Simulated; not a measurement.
Th86+, configuration [He] 2s2 (the NIST ground configuration). All-electron calculation, non-relativistic Kohn-Sham, PBE, spin-polarised, spherical densities, point nucleus; relativity is left out, which matters for an element this heavy. Program: a radial shooting solver on a logarithmic mesh with Libxc functionals.

Normalised radial functions P(r) = r R(r), r in bohr:

```
   r/bohr * 1s (the largest magnitude, 6.96, reaches the edge; | marks zero)
 0.001088 |            *
 0.001308 |               *
 0.001585 |                 *
 0.001921 |                     *
 0.002327 |                        *
  0.00282 |                            *
 0.003417 |                                 *
  0.00414 |                                     *
 0.005016 |                                          *
 0.006029 |                                              *
 0.007306 |                                                  *
 0.008852 |                                                     *
  0.01073 |                                                      *
    0.013 |                                                     *
  0.01575 |                                                  *
  0.01908 |                                             *
  0.02312 |                                      *
  0.02779 |                              *
  0.03367 |                     *
   0.0408 |             *
  0.04943 |       *
   0.0599 |   *
  0.07258 |*
  0.08794 *
   0.1066 *
   0.1281 *
   0.1552 *
    0.188 *
   0.2278 *
```

1s: eigenvalue -107123 eV, 0 radial nodes, <r> = 0.0168 bohr, 90 % of the charge inside 0.0297 bohr.

The calculation behind this took 0.04 s of wall time on one thread (processor not recorded).
